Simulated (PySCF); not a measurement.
C4H12Al2Br2, singlet, at a GFN2-xTB geometry (such geometries of metal compounds can be far from the true shape); DF-HF/6-31G (PySCF).

Input for PySCF:
```python
from pyscf import gto, scf

mol = gto.Mole()
mol.atom = '''
    Al    1.73822706   -0.03119303   -0.00916176
    Al   -1.73928670    0.03125345    0.01582150
    Br    0.03181341    1.79302517   -0.00486025
    C     2.37860907   -0.04005405    1.86693358
    H     2.96615857   -0.93392873    2.10602438
    H     1.56381633   -0.00661354    2.60489542
    H     3.02531092    0.81564970    2.09249500
    C     2.37205099   -0.04734998   -1.88715882
    H     2.95717770   -0.94354009   -2.12376564
    H     3.01913114    0.80609106   -2.11968892
    H     1.55429327   -0.01658437   -2.62191735
    Br   -0.03215071   -1.79288921   -0.00504501
    C    -2.35049493    0.03627988    1.90171387
    H    -2.97321386   -0.83321561    2.14193720
    H    -2.95442259    0.91741663    2.14677578
    H    -1.52283882    0.02519247    2.62598453
    C    -2.39800678    0.05055823   -1.85363525
    H    -3.06046172   -0.79360274   -2.07622148
    H    -1.58981362    0.00602273   -2.59827157
    H    -2.97250685    0.95496401   -2.08526019
'''
mol.basis = '6-31g'
mol.verbose = 4
mol.build()

mf = scf.RHF(mol)
mf.DIIS = scf.ADIIS
mf = mf.density_fit(auxbasis='def2-universal-jkfit')
mf.kernel()
```

Output, abridged:

```
PySCF version 2.14.0

[INPUT] verbose = 4
[INPUT] num. atoms = 20
[INPUT] num. electrons = 132
[INPUT] charge = 0
[INPUT] spin (= nelec alpha-beta = 2S) = 0
[INPUT] symmetry False subgroup None
[INPUT] Mole.unit = angstrom
[INPUT] Symbol           X                Y                Z      unit          X                Y                Z       unit  Magmom
[...]
nuclear repulsion = 1217.79227285859
number of shells = 80
number of NR pGTOs = 408
number of NR cGTOs = 140
basis = 6-31g
ecp = {}

******** <class 'pyscf.df.df_jk.DFRHF'> ********
method = DFRHF
initial guess = minao
damping factor = 0
level_shift factor = 0
DIIS = <class 'pyscf.scf.diis.ADIIS'>
diis_start_cycle = 1
diis_space = 8
diis_damp = 0
SCF conv_tol = 1e-09
SCF conv_tol_grad = None
SCF max_cycles = 50
direct_scf = False
Set gradient conv threshold to 3.16228e-05
Initial guess from minao.
******** <class 'pyscf.df.df.DF'> ********
auxbasis = def2-universal-jkfit
init E= -5784.76796048206
[...]
cycle= 1 E= -5786.38659948303  delta_E= -1.62  |g|= 0.407  |ddm|= 3.58
[...]
cycle= 2 E= -5786.44170526977  delta_E= -0.0551  |g|= 0.136  |ddm|= 0.931
[...]
cycle= 3 E= -5786.44561406937  delta_E= -0.00391  |g|= 0.0584  |ddm|= 0.202
[...]
cycle= 4 E= -5786.4460129446  delta_E= -0.000399  |g|= 0.0253  |ddm|= 0.0725
[...]
cycle= 5 E= -5786.44606434683  delta_E= -5.14e-05  |g|= 0.0112  |ddm|= 0.0249
[...]
cycle= 6 E= -5786.44607219979  delta_E= -7.85e-06  |g|= 0.00492  |ddm|= 0.0104
[...]
cycle= 7 E= -5786.44607354125  delta_E= -1.34e-06  |g|= 0.00218  |ddm|= 0.00422
[...]
cycle= 8 E= -5786.44607378583  delta_E= -2.45e-07  |g|= 0.000964  |ddm|= 0.00188
[...]
cycle= 9 E= -5786.44607383209  delta_E= -4.63e-08  |g|= 0.000428  |ddm|= 0.000809
[...]
cycle= 10 E= -5786.44607384103  delta_E= -8.93e-09  |g|= 0.000191  |ddm|= 0.000363
[...]
cycle= 11 E= -5786.44607384278  delta_E= -1.75e-09  |g|= 8.5e-05  |ddm|= 0.00016
[...]
cycle= 12 E= -5786.4460738432  delta_E= -4.21e-10  |g|= 1.69e-05  |ddm|= 4e-05
[...]
Extra cycle  E= -5786.4460738432  delta_E= -6.37e-12  |g|= 7.53e-06  |ddm|= 1.51e-05
converged SCF energy = -5786.4460738432
```
